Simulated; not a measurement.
Consider the ligand exchange at the Si–N bond: `F[SiH](Cl)[NH][GeH2][Cl]` + `BCS` → `BCS[SiH](F)Cl` + `[NH2][GeH2][Cl]`.

Calculated with an electronic-structure code (gas phase, PBE0-D4/def2-TZVP geometries, no zero-point term in ΔE). CBS: MP2 limit from def2 TZ/QZ plus the TZ coupled-cluster correction, frozen cores. DFT in def2-TZVPP. For Ge outer-core shells are correlated without core-valence functions, which leaves a few kJ/mol of doubt a bond. Scalar relativity is left out up to krypton. Each species was taken in one conformer, which may not be the lowest. Close contacts that the SMILES don't draw, and that count in the energies: S···B 2.11 Å in `BCS[SiH](F)Cl`.

`F[SiH](Cl)[NH][GeH2][Cl]`:

Cartesian coordinates in Å:
```
F 2.053 1.312 -1.154
Si 1.170 1.086 0.150
Cl -0.331 2.462 0.063
N 0.487 -0.465 0.199
Ge -1.166 -1.032 -0.349
Cl -2.560 -0.858 1.285
H 2.050 1.332 1.304
H 1.035 -1.177 0.661
H -1.071 -2.523 -0.681
H -1.667 -0.136 -1.478
```

`BCS`:

Cartesian coordinates in Å:
```
B 0.999 0.290 -0.088
C -0.304 -0.313 0.492
S -1.869 -0.041 -0.377
H 1.051 0.770 -1.184
H 1.996 0.231 0.573
H -0.428 0.000 1.534
H -0.100 -1.395 0.557
H -1.345 0.459 -1.506
```

`BCS[SiH](F)Cl`:

Cartesian coordinates in Å:
```
B 0.646 0.814 -1.038
C -0.645 0.032 -1.390
S 0.379 -1.192 -0.440
Si 0.116 -0.563 1.589
F 0.066 -1.914 2.425
Cl -1.641 0.418 1.860
H 1.561 0.869 -1.802
H 0.642 1.492 -0.045
H -1.590 0.210 -0.888
H -0.769 -0.396 -2.381
H 1.235 0.231 2.111
```

`[NH2][GeH2][Cl]`:

```xyz
7

N    -0.038   -1.087    0.498
Ge   -0.200    0.644   -0.032
Cl    1.068    1.126   -1.733
H     0.876   -1.344    0.844
H    -0.338   -1.771   -0.182
H     0.269    1.551    1.107
H    -1.636    0.881   -0.502
```

```json
{"level": "ωB97X-V", "ΔE (kJ/mol)": "-6.9"}
{"level": "HF/def2-TZVPP", "ΔE (kJ/mol)": "40.3"}
```

Q: What does CCSD(T)/CBS give? (Estimate.)

A: Computed: -12.2 kJ/mol. The listed levels differ from it by 5.3, 52.5 kJ/mol.

Largest T1 diagnostic among the species: 0.012.

From PBE to PBE0 (25 % exact exchange), in def2-TZVPP and without D4, ΔE moves by +11.3 kJ/mol. In def2-TZVPP, CCSD(T) changes the Hartree–Fock value by −49.9 kJ/mol (the triples alone add −10.6 kJ/mol) and MP2 changes it by −59.6 kJ/mol.

CCSD(T)/CBS has its own doubt, a few kJ/mol and more with outer-core shells, so smaller differences from it don't rank the levels.

Wall times of runs on species here (7 to 11 atoms): PBE0-D4/def2-TZVPP single point (4 runs), 2.2 to 6 s each on 2 to 4 threads, plus one NVIDIA H100 GPU for one of the runs; wB97X-V/def2-TZVPP single point (4 runs), 6 to 13 s each on 2 to 4 threads, plus one NVIDIA H100 GPU for one of the runs; CCSD(T)/def2-TZVPP single point (4 runs), 10 s to 6.4 min each on 2 to 4 threads, plus one NVIDIA H100 GPU for one of the runs; PBE0-D4/def2-TZVP relaxation (4 runs), 19 to 80 s each on 2 to 4 threads, plus one NVIDIA H100 GPU for one of the runs; PBE0-D4/def2-TZVP vibrational analysis (3 runs), 62 s to 4.2 min each on 2 to 4 threads. They ran on AMD EPYC 7R13 or Arm Neoverse V1 (where recorded). Some hosts and some GPUs were shared with other jobs. The program was a development build.
